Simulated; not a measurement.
The numbers below are computed, except where a source is named.
Question: These are the eigenvalues of the occupied orbitals of an atom or ion with whole-number occupations (eV). Code: a radial shooting solver on a logarithmic mesh with Libxc functionals. Model: Dirac Kohn-Sham, exchange-only PBE, spin-unpolarised, spherical densities, finite nucleus; Fermi nuclear charge, rms radius of each element as measured or else 0.836 A^(1/3) + 0.57 fm.

1s1/2: -121640.9
2s1/2: -29271.07
2p1/2: -28714.23
2p3/2: -24927.04

Which element is it, and in what charge state? The configuration may be excited. Open shells, if any, fill j = l - 1/2 first.

Answer: Z = 91, protactinium, charge +82: Pa82+ in [He] 2s2 2p5. The list shows which subshells hold electrons but not how many an open one holds; the 1s level, -4470.2 hartree, gives Z - s = 94.6 by -(Z - s)^2/2, which with screening and relativity narrows Z to a few neighbours, and the depths of the outer levels then fix element, charge and occupations together.

Cost: the run behind this took 0.04 s (wall time) on one thread (processor not recorded).
